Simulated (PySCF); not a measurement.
Estimate the missing entries of this data sheet.

Compound: C6H7N2 (charge +1).
SMILES: `C#CC[n+]1cc[nH]c1`

Conformer (atom-mapped SMILES and torsion angles): `[CH:1]#[C:2][CH2:3][n+:4]1[cH:5][cH:6][nH:7][cH:8]1`: C2–C3–N4–C5 89°.

```json
{"property": "point group of the GFN2-xTB geometry", "level": "GFN2-xTB", "value": "C1"}
{"property": "rotational constants A, B, C of the GFN2-xTB geometry", "level": "GFN2-xTB", "value": "?"}
{"property": "HOMO energy", "level": "PBE0/def2-SVPD", "value": "-11.93 eV"}
{"property": "LUMO energy", "level": "PBE0/def2-SVPD", "value": "-5.46 eV"}
{"property": "lowest singlet excitation", "level": "TDDFT PBE0/def2-SVPD", "value": "?"}
{"property": "strongest line among the 6 lowest singlet transitions", "level": "TDDFT PBE0/def2-SVPD", "value": "S3 at 6.34 eV (195 nm, f = 0.116)"}
{"property": "lowest triplet excitation (Tamm–Dancoff)", "level": "TDA PBE0/def2-SVPD", "value": "4.49 eV"}
{"property": "static isotropic polarisability", "level": "PBE0/def2-SVPD", "value": "72.2 au"}
{"property": "electronic spatial extent ⟨r²⟩ about the centre of nuclear charge", "level": "PBE0/def2-SVPD", "value": "?"}
{"property": "13C chemical shifts (computed TMS as zero) by class", "level": "GIAO PBE0/pcSseg-1", "value": "?"}
{"property": "1H chemical shifts (computed TMS as zero) by class", "level": "GIAO PBE0/pcSseg-1", "value": "9.82 (1 H), 8.13 (1 H), 7.77 (1 H), 7.74 (1 H), 5.28 (2 H), 2.73 (1 H) ppm"}
{"property": "isotropic shieldings of nuclei other than C and H, by class", "level": "GIAO PBE0/pcSseg-1", "value": "?"}
```

Gas-phase values; electronic properties from PySCF, density fitting. The structure is a single GFN2-xTB conformer in the gas phase; no vibrational or solvent corrections.

Q: What are the rotational constants A, B, C of the GFN2-xTB geometry?

A: 5.317, 1.334, 1.288 GHz.

Q: The lowest singlet excitation?

A: 5.43 eV (228 nm, f = 0.003).

Q: What are the isotropic shieldings of nuclei other than C and H, by class?

A: 47 (1 N), 74 (1 N) ppm.

Q: Give the electronic spatial extent ⟨r²⟩ about the centre of nuclear charge.

A: 944 bohr².

Q: Give the 13C chemical shifts (computed TMS as zero) by class.

A: 138.3 (1 C), 131.4 (1 C), 128.5 (1 C), 92.5 (1 C), 76.6 (1 C), 42.4 (1 C) ppm.

The principal polarisabilities are 60.2, 67.4 and 89.2 au; their mean is the isotropic value. The rotational constants make it an asymmetric top with κ = (2B − A − C)/(A − C) = -0.98, nearer the prolate limit (−1). The polarisability is 10.70 Å³ as a volume (1 au = 0.148185 Å³), or 1.29 au for each of the 56 electrons. The vertical singlet–triplet gap S1 − T1 is 0.94 eV (TDDFT singlet less Tamm–Dancoff triplet; S1: HOMO→LUMO, weight 0.97; T1: HOMO−2→LUMO, weight 0.82). No computed singlet falls in the visible range (750 to 380 nm, 1.65 to 3.26 eV); S1 lies 2.17 eV above its blue end.

Wall-clock times with 15 atoms in the input: PBE0/pcSseg-1 NMR shielding, 79 s; TDDFT PBE0/def2-SVPD, 1.7 min. They ran on one thread (processor not recorded). Each time covers all that its run computed.
